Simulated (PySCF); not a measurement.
## A series of derivatives of CO[SiH]1CC=C1F

Parent skeleton `[CH3:1][O:2][SiH:3]1[CH2:4][CH:5]=[C:6]1[F:7]`; one hydrogen on atom 5 is replaced by X. Hydrogens on one atom are averaged.

PySCF 2.14 calculation with PBE0/pcSseg-1 with gauge-including orbitals and geometry from GFN2-xTB; averaged over atoms made equivalent by symmetry, fast rotation or ring inversion, relativity neglected, gas phase, a single conformation.

Chemical shifts δ = σref − σ; TMS for ¹³C, ²⁹Si, ¹H; ¹⁷O vs H2O; ¹⁹F vs CFCl3, all at this level.

Known members:
```tsv
X	C1	O2	Si3	C4	C5	C6	F7	H(C1)	H(Si3)
CH2OH	54.4	27.8	-19.7	16.4	148.3	172.2	-114.1	4.00	5.41
allyl	54.2	26.2	-18.2	17.0	144.0	170.7	-99.6	4.00	5.37
CH2OCH3	54.5	25.5	-15.0	15.9	144.6	170.4	-99.0	3.99	5.45
cPr	54.1	26.3	-19.3	12.0	148.3	172.0	-106.4	3.99	5.43
CHF2	54.8	25.3	-14.9	12.1	137.1	178.2	-91.4	4.04	5.47
```

Four more derivatives gave (δ, ppm):
```tsv
compound	C1	O2	Si3	C4	C5	C6	F7	H(C1)	H(Si3)
1	54.9	23.2	-15.1	16.6	130.8	189.1	-54.8	4.03	5.45
2	54.1	26.9	-17.6	19.0	145.1	169.0	-99.3	3.97	5.44
3	54.5	26.3	-16.3	14.7	143.0	171.3	-95.8	4.01	5.45
4	54.8	23.5	-15.4	14.5	140.0	184.4	-64.2	4.04	5.45
```

Their substituents are CH2F, CH2SiH3, COCH3, COOH. Which is which?

Results:

1: X = COOH (CO[Si@@H]1CC(C(=O)O)=C1F); 2: X = CH2SiH3 (CO[Si@@H]1CC(C[SiH3])=C1F); 3: X = CH2F (CO[Si@H]1CC(CF)=C1F); 4: X = COCH3 (CO[Si@@H]1CC(C(C)=O)=C1F).

Unscaled 19F shifts against computed CFCl3 carry errors that often reach 10 to 50 ppm. Experimental scales use liquid or dissolved standards, which lie at an offset from isolated H2O (liquid H2O: subtract about 36 ppm).

Timing: 9 timed runs behind this (PBE0/pcSseg-1 NMR shielding; inputs of 17 to 21 atoms) took 49 to 86 s of wall time each (median 58 s), on one thread of Arm Neoverse N1 or Arm Neoverse V1. The hosts were shared with other jobs.
